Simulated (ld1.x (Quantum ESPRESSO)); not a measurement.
**Logarithmic derivatives: californium, PAW**

* Element: Cf
* Generator: ld1.x (Quantum ESPRESSO) 7.5
* Type: PAW
* Functional: LDA (PZ)
* Relativity: scalar-relativistic
* Frozen core: [Xe] 4f14 5d10 5f9
* Valence charge: 11
* Reference configuration: 6s2 6p6 6d1 7s2 7p0
* Partial waves: 6s (bound): rcut 2.40, rcutus 2.55 bohr; 7s (bound): rcut 2.40, rcutus 2.55 bohr; 6p (bound): rcut 2.10, rcutus 2.30 bohr; 7p (bound, empty): rcut 2.10, rcutus 2.30 bohr; 6d (bound): rcut 3.70, rcutus 3.95 bohr; 6d channel at 2.75 Ry: rcut 3.70, rcutus 3.95 bohr
* Local potential: all-electron potential smoothed inside 3.45 bohr (lloc = -1)
* Core correction: Bessel-smoothed model core, default radius (core density twice the valence density)
* Augmentation charge: BESSEL, radius 1.55 bohr

The phase is arctan(r·u′/u) with u = r·R(r), unwrapped; energies in Ry, scanned from -6 to 5 Ry. A pole is an energy at which the radial function vanishes at the test radius. The pseudo phase is shifted by a multiple of π to meet the all-electron one at the reference energy, and phase errors are pseudo minus all-electron; the curves can meet again beyond the range given. Levels narrower than the energy grid can be missing from the lists of poles.

```tsv
channel	radius (bohr)	reference energy (Ry)	poles, all-electron	poles, pseudo	unbroken range about the reference energy with phases within 0.05 rad	phase error 1 Ry above the reference energy (rad)
s	4.30	-0.36	0.08, 3.20	0.08, 3.08	below 1.3	-0.001
p	4.30	-0.09	-2.00, 0.93, 4.43	-2.00, 0.94, 4.48	below 2.4	+0.000
d	4.30	-0.15	0.05, 2.36	0.05, 2.36	below 3.9	+0.018
```

Phases in the d channel:

```
E (Ry)  all-electron  pseudo
 -6.00         1.475   1.475
 -5.48         1.471   1.471
 -4.96         1.466   1.466
 -4.44         1.460   1.460
 -3.92         1.452   1.452
 -3.40         1.443   1.443
 -2.88         1.432   1.432
 -2.36         1.417   1.417
 -1.84         1.395   1.395
 -1.32         1.360   1.360
 -0.80         1.284   1.284
 -0.28         0.635   0.636
  0.24        -1.725  -1.724
  0.76        -2.176  -2.166
  1.28        -4.226  -4.215
  1.80        -4.599  -4.597
  2.32        -4.707  -4.706
  2.84        -4.781  -4.781
  3.36        -4.881  -4.880
  3.88        -5.258  -5.210
  4.40        -7.416  -7.318
  4.92        -7.713  -7.686
```

Cost: the run behind this took 1.2 s of wall time on one thread (processor not recorded).
